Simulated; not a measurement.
Db14+, configuration [Rn] 5f5 (the NIST ground configuration).

Calculated with a radial shooting solver on a logarithmic mesh with Libxc functionals: scalar-relativistic Kohn-Sham, exchange-only LDA, spin-polarised, spherical densities, point nucleus; open shells are filled with parallel spins first (spin-orbit coupling, left out, can overturn this in heavy ions).

Energy parts (hartree):
total: -39426.2082
kinetic: 50121.2653
electron-nucleus: -102301.5849
Hartree: 13316.2089
exchange: -562.0975

Orbitals (lengths in bohr, moments of r in powers of bohr; <r^-3> diverges for s and p1/2):
orbital	occ.	eigenvalue (hartree)	<r^4>	<r^-3>
1s up	1	-5973.678	9.199e-08	-
1s down	1	-5973.678	9.199e-08	-
2s up	1	-1187.859	0.00001172	-
2s down	1	-1187.855	0.00001172	-
2p up	3	-929.4933	0.00001277	85460
2p down	3	-929.4898	0.00001277	85460
3s up	1	-320.3930	0.0004144	-
3s down	1	-320.3444	0.0004143	-
3p up	3	-250.8393	0.0005661	21880
3p down	3	-250.7871	0.0005660	21880
3d up	5	-203.4709	0.0004479	2100
3d down	5	-203.4276	0.0004478	2101
4s up	1	-95.78681	0.007866	-
4s down	1	-95.75085	0.007864	-
4p up	3	-73.22054	0.01202	6176
4p down	3	-73.18652	0.01201	6176
4d up	5	-55.17424	0.01462	554.3
4d down	5	-55.13620	0.01458	554.5
4f up	7	-37.56355	0.01390	129.6
4f down	7	-37.51182	0.01385	129.7
5s up	1	-31.09960	0.1164	-
5s down	1	-30.95203	0.1157	-
5p up	3	-23.59731	0.1968	1739
5p down	3	-23.42184	0.1961	1748
5d up	5	-17.04456	0.3220	140.0
5d down	5	-16.85844	0.3227	140.4
5f up	5	-10.79459	0.6421	25.23
5f down	0	-10.61370	0.6565	25.14
6s up	1	-12.23947	1.541	-
6s down	1	-12.10702	1.572	-
6p up	3	-9.79004	2.744	487.1
6p down	3	-9.69501	2.813	476.3

The highest occupied level is 6p down at -263.81 eV. The configuration is held as typed, so some empty levels lie below it. The density falls to 0.001 e/bohr^3 at r = 2.33 bohr.

The calculation behind this took 0.38 s of wall time on one thread (processor not recorded).
